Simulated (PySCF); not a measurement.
The PySCF input:
```python
from pyscf import gto, scf, dft

mol = gto.Mole()
mol.atom = '''
    C    -0.564234    0.088603   -0.223175
    C     0.586430   -0.102227    0.147197
    H    -1.630514    0.300239   -0.275456
    H     1.497337   -0.218495    0.731325
'''
mol.basis = '6-311g**'
mol.charge = 1
mol.spin = 1
mol.verbose = 4
mol.build()

mf = dft.UKS(mol)
mf.xc = 'r2scan'
mf = mf.density_fit(auxbasis='def2-universal-jkfit')
mf.kernel()
```

Estimate the number of basis functions that DF-R2SCAN/6-311G** run with PySCF returns for this input.

48

Give the <S^2> at the level DF-R2SCAN/6-311G**.

0.755

What total energy does DF-R2SCAN/6-311G** give?

-76.8806 Eh

What Mulliken (on the basis functions themselves) charges in atom order does DF-R2SCAN/6-311G** give?

C1 0.22, C2 0.22, H3 0.28, H4 0.28

These values belong to the state on which the SCF converged, which isn't shown to be the lowest.
